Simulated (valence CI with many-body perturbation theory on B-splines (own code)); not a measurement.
# Es26+: magnetic and hyperfine properties of the levels

Computed by valence CI with perturbative core correlation (CI+MBPT): five valence electrons over a frozen Dirac-Fock core [Xe] 4f14, a basis of 7 s, 7 p, 8 d, 6 f, 4 g, 1 h functions for each j, with the one-electron correlation potential Σ1, the two-electron term Σ2, the three-electron term Σ3, Breit, model QED; selected CI, second order for the rest (own B-spline code, finite nucleus).

The last digits are not significant, and no measured levels were compared; by estimate large intervals hold to a few tenths of a per cent, small ones and those within an open d or f shell to about a per cent. Only levels of the ground parity were solved; by the run's estimate the other parity begins above the list, which can be wrong where configurations are misplaced.

A/g_I is the dipole constant over the nuclear g factor μ/I (μ in nuclear magnetons, uniformly magnetised nucleus), B/Q the quadrupole constant per barn. Both hold the static response of the core; the bare values leave it out. Large factors of s and p1/2 electrons are usually good to 5 to 10 %; those of open d and f shells near neutrality can be off by tens of per cent, and small factors of p3/2, d and f electrons come from cancelling terms and can be off by a factor of two or in sign, in half-filled shells by more. B is blank for J = 1/2, where it vanishes, and for nearly pure S terms. Energies count from the lowest level.

Levels are named by their leading jj configuration (3d3/2^4 stands for four electrons in 3d with j = 3/2), which in mixed levels can hold well under half, so a name can repeat and another be missing. Letters in brackets count levels of one name in rising energy.

```tsv
Level	E (cm⁻¹)	g	A/g_I (MHz)	A/g_I bare	B/Q (MHz/b)	B/Q bare
(5d3/2^4 5d5/2) J=5/2	0	1.293	3830	6130	13400	11800
(5d3/2^3 5d5/2^2) J=5/2 [a]	110890	1.345	1050	3370	4660	4010
(5d3/2^3 5d5/2^2) J=7/2 [a]	135090	1.173	5930	7220	17100	15600
(5d3/2^3 5d5/2^2) J=3/2 [a]	137980	1.160	7990	9580	12800	11700
(5d3/2^3 5d5/2^2) J=11/2	141080	1.108	8640	9720	-2360	-2590
(5d3/2^3 5d5/2^2) J=9/2	149310	1.140	7380	8590	15800	14200
(5d3/2^3 5d5/2^2) J=5/2 [b]	155480	1.132	7820	9030	-803	-625
(5d3/2^3 5d5/2^2) J=1/2	161660	1.772	-10300	-5290		
(5d3/2^3 5d5/2^2) J=7/2 [b]	164560	1.072	9870	10800	-18700	-17000
(5d3/2^3 5d5/2^2) J=3/2 [b]	197480	0.797	17900	17200	-17000	-15500
(5d3/2^2 5d5/2^3) J=5/2 [a]	244650	1.318	520	2410	829	753
(5d3/2^2 5d5/2^3) J=7/2 [a]	261990	1.217	4680	6230	-604	-554
(5d3/2^2 5d5/2^3) J=11/2	266050	1.095	8550	9460	221	215
(5d3/2^2 5d5/2^3) J=9/2 [a]	268640	1.149	6910	8110	-1650	-1510
(5d3/2^2 5d5/2^3) J=1/2 [a]	274470	0.471	29900	27900		
(5d3/2^2 5d5/2^3) J=13/2	278860	1.075	9390	10200	-27.5	-4.87
(5d3/2^2 5d5/2^3) J=3/2 [a]	279830	1.174	6500	7920	99.4	33.7
(5d3/2^2 5d5/2^3) J=5/2 [b]	281370	1.020	11000	11600	-1810	-1570
(5d3/2^2 5d5/2^3) J=9/2 [b]	294780	1.111	8180	9190	530	495
(5d3/2^2 5d5/2^3) J=7/2 [b]	297990	0.990	12200	12600	-561	-473
(5d3/2^2 5d5/2^3) J=5/2 [c]	300260	1.055	9920	10600	1470	1270
(5d3/2^2 5d5/2^3) J=3/2 [b]	301710	0.864	16000	15700	1320	1260
(5d3/2^2 5d5/2^3) J=1/2 [b]	312890	1.766	-12000	-7390		
(5d3/2^2 5d5/2^3) J=7/2 [c]	315270	1.039	10700	11400	412	350
(5d3/2^2 5d5/2^3) J=9/2 [c]	331680	1.107	8310	9310	4610	4300
(5d3/2^2 5d5/2^3) J=3/2 [c]	357970	1.189	5800	7260	-3710	-3410
(5d3/2^2 5d5/2^3) J=5/2 [d]	366400	1.193	5720	7220	3290	3090
(5d3/2 5d5/2^4) J=5/2 [a]	399850	1.237	2720	4100	-5510	-4830
(5d3/2 5d5/2^4) J=7/2 [a]	418000	1.190	5590	7020	-18900	-17200
(5d3/2 5d5/2^4) J=3/2 [a]	422840	1.002	10300	10500	-13400	-12200
(5d3/2 5d5/2^4) J=11/2	424340	1.077	9100	9900	2130	2400
(5d3/2 5d5/2^4) J=9/2	435660	1.119	7710	8720	-19200	-17400
(5d3/2 5d5/2^4) J=5/2 [b]	444140	1.114	7920	8910	2780	2500
(5d3/2 5d5/2^4) J=7/2 [b]	450010	1.017	10800	11300	21200	19300
(5d3/2 5d5/2^4) J=1/2	462400	1.318	-4180	-3310		
(5d3/2 5d5/2^4) J=3/2 [b]	495410	0.863	17100	16900	19900	18200
(5d5/2^5) J=5/2	571590	1.159	5790	6880	-18400	-16500
```

The run behind this took 5.9 min (wall time) on one thread of Arm Neoverse V1. The host was shared with other jobs, which can slow a run.
